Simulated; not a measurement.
Problem. These are the eigenvalues of the occupied orbitals of an atom or ion with whole-number occupations (Ry). Calculated with a radial shooting solver on a logarithmic mesh with Libxc functionals: non-relativistic Kohn-Sham, LDA (Slater exchange, Perdew-Wang correlation), spin-polarised, spherical densities, point nucleus.

1s up: -10497.76
1s down: -10497.76
2s up: -1887.529
2s down: -1887.512
2p up: -1836.926
2p down: -1836.913
3s up: -505.7654
3s down: -505.7574
3p up: -479.9727
3p down: -479.9651
3d up: -431.5997
3d down: -431.5891
4s up: -142.2477
4s down: -142.2359
4p up: -129.6189
4p down: -129.6066
4d up: -105.8391
4d down: -105.8251
4f up: -72.33465
4f down: -72.32164
5s up: -35.92351
5s down: -35.89852
5p up: -30.48112
5p down: -30.45541
5d up: -20.62041
5d down: -20.59094
5f up: -8.18792
5f down: -8.13833
6s up: -8.09877
6s down: -7.91432
6p up: -6.35953
6p down: -6.15582
6d up: -3.64170

Which element is it, and in what charge state? The configuration may be excited. Open shells, if any, are filled with parallel spins first.

Solution. Z = 109, meitnerium, charge +4: Mt4+ in [Rn] 5f14 6d5. The list shows which subshells hold electrons but not how many an open one holds; the 1s level, -5248.9 hartree, gives Z - s = 102.5 by -(Z - s)^2/2, which with screening narrows Z to a few neighbours, and the depths of the outer levels then fix element, charge and occupations together.

The run behind this took 0.3 s of wall time on one thread (processor not recorded).
